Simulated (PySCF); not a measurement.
## ²⁹Si chemical shifts

[PySCF 2.14: σ from GIAO-PBE0/pcSseg-1; geometry: GFN2-xTB; rapidly exchanging positions averaged; non-relativistic Hamiltonian; in vacuum; one conformer]

Shieldings were converted by a linear fit to measured shifts: ²⁹Si: δ = 279.94 − 0.822σ (rms 8.9 ppm, 72 shifts, 25.8 ppm with the 6 outliers that the fit left out vs TMS, solution or neat liquid). A few per cent of atoms miss by over 2 rms, more outside the fitted compound classes.

(1) Give the ²⁹Si shifts of `C[C@H](Cl)/C(=C\O[SiH3])C(Cl)Cl`, `C=C[SiH2][C@@H]1S[C@@H]1C(F)F`, `F/C=C(\F)[C@@H]1[SiH2]C[C@@H]1S`, `F[C@@H]1C[C@@]1(F)[C@@H]1C[SiH2]S1`, `C[SiH2]SCCC(F)F`, `CNC[Si@H](N)C#N`.

(2) Match the shifts -10.3, -32.2, -40.7 ppm to `C[C@H](Cl)/C(=C\O[SiH3])C(Cl)Cl`, `CC(C)(CS)[SiH](F)F`, `F/C=C(/F)[C@@H]1[SiH2]C[C@@H]1S`.

Answers

(1) 
| compound | environment | δ (ppm) |
| --- | --- | --- |
| C[C@H](Cl)/C(=C\O[SiH3])C(Cl)Cl | silicon bonded to O, 3 H | -32.2 |
| C=C[SiH2][C@@H]1S[C@@H]1C(F)F | silicon bonded to 2 C, 2 H | -37.3 |
| F/C=C(\F)[C@@H]1[SiH2]C[C@@H]1S | silicon bonded to 2 C, 2 H, in a 4-membered ring | -29.4 |
| F[C@@H]1C[C@@]1(F)[C@@H]1C[SiH2]S1 | silicon bonded to C, S, 2 H, in a 4-membered ring | -29.3 |
| C[SiH2]SCCC(F)F | silicon bonded to C, S, 2 H | -25.3 |
| CNC[Si@H](N)C#N | silicon bonded to 2 C, N, H | -41.4 |

(2) -10.3: CC(C)(CS)[SiH](F)F (silicon bonded to C, 2 F, H); -32.2: C[C@H](Cl)/C(=C\O[SiH3])C(Cl)Cl (silicon bonded to O, 3 H); -40.7: F/C=C(/F)[C@@H]1[SiH2]C[C@@H]1S (silicon bonded to 2 C, 2 H, in a 4-membered ring).

Run times: 9 timed runs behind this (PBE0/pcSseg-1 NMR shielding; inputs of 16 to 19 atoms) needed 42 s to 2.8 min of wall time each (median 72 s), on one thread of various Arm Neoverse and Intel Xeon processors. The hosts were shared with other jobs, which can slow a run.
